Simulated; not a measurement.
Reaction (redistribution): `BC(F)BC` + `[AlH2][SiH2][SiH2][SiH3]` → `B[SiH2][SiH2][SiH3]` + `CB[CH](F)[AlH2]`

Gas-phase electronic energies from the program, PBE0-D4/def2-TZVP geometries. CCSD(T)/CBS is the MP2 limit (def2-TZVPP, def2-QZVPP) plus CCSD(T) − MP2 in def2-TZVPP, frozen cores. Each species was taken in one conformer, which may not be the lowest. Close contacts that the SMILES don't draw, and that count in the energies: H···Al 2.01 Å in `[AlH2][SiH2][SiH2][SiH3]`.

`BC(F)BC`:

```xyz
12

B     1.275    0.335   -1.173
C     1.000   -0.562    0.051
F     2.129   -0.898    0.792
B    -0.187   -0.024    0.917
C    -1.613    0.195    0.339
H     2.359    0.799   -1.355
H     0.379    0.563   -1.929
H     0.580   -1.493   -0.387
H     0.047    0.226    2.065
H    -1.832    1.271    0.367
H    -1.770   -0.153   -0.683
H    -2.365   -0.259    0.995
```

`[AlH2][SiH2][SiH2][SiH3]`:

Cartesian coordinates in Å:
```
Al 1.949 0.444 0.016
Si 0.507 -0.943 -1.425
Si -1.286 -1.085 0.068
Si -1.040 1.077 0.917
H 2.543 -0.268 1.308
H 2.489 1.858 -0.466
H 0.005 -0.261 -2.653
H 1.006 -2.294 -1.809
H -2.669 -1.325 -0.426
H -0.991 -2.023 1.186
H 0.469 1.258 1.098
H -1.401 2.130 -0.067
H -1.581 1.431 2.255
```

`B[SiH2][SiH2][SiH3]`:

```xyz
13

B     0.893    1.643   -1.283
Si    1.590    0.671    0.306
Si    0.252   -1.270    0.323
Si   -2.007   -0.681    0.439
H    -0.056    2.364   -1.189
H     1.339    1.443   -2.374
H     1.358    1.361    1.605
H     3.018    0.256    0.221
H     0.494   -2.058   -0.917
H     0.625   -2.117    1.491
H    -2.371    0.106   -0.771
H    -2.251    0.162    1.640
H    -2.884   -1.881    0.509
```

`CB[CH](F)[AlH2]`:

Z-matrix (Å, degrees):
```
C
Al 1 2.422
B 1 1.613 2 64.7
H 1 1.113 2 68.1 3 -137.1
H 1 1.092 2 94.7 3 116.2
H 1 1.094 2 156.6 3 -71.9
C 2 2.160 1 69.7 3 -31.5
H 2 1.580 1 98.8 3 -139.3
H 2 1.579 1 110.8 3 90.0
H 3 1.195 1 119.4 2 -111.9
F 7 1.365 2 119.2 1 152.1
H 7 1.094 2 94.0 1 -92.5
```

```tsv
level	ΔE (kJ/mol)
CCSD/def2-TZVPP	52.4
MP2/CBS(def2)	44.8
```

What does CCSD(T)/CBS give? (An estimate is asked.)

Computed: +47.7 kJ/mol. The listed levels differ from it by 4.7, -2.9 kJ/mol.

Largest T1 diagnostic among the species: 0.014.

In def2-TZVPP, CCSD(T) changes the Hartree–Fock value by −24.9 kJ/mol (the triples alone add −4.5 kJ/mol) and MP2 changes it by −27.8 kJ/mol. From PBE to PBE0 (25 % exact exchange), in def2-TZVPP and without D4, ΔE moves by +6.9 kJ/mol.

CCSD(T)/CBS has its own doubt, a few kJ/mol and more with outer-core shells, so smaller differences from it don't rank the levels.

Wall-clock times of runs on species here (12 to 13 atoms): PBE0-D4/def2-TZVPP single point (4 runs), 2.9 to 5.5 s each; PBE0-D4/def2-TZVP relaxation (4 runs), 22 to 34 s each; MP2/def2-QZVPP single point (4 runs), 25 to 39 s each; CCSD(T)/def2-TZVPP single point (4 runs), 2.2 to 2.9 min each; PBE0-D4/def2-TZVP vibrational analysis (2 runs), 2.8 to 4 min each. They ran on 4 threads of Arm Neoverse V1 (where recorded). Some hosts were shared, so the times are rough. The program was a development build.
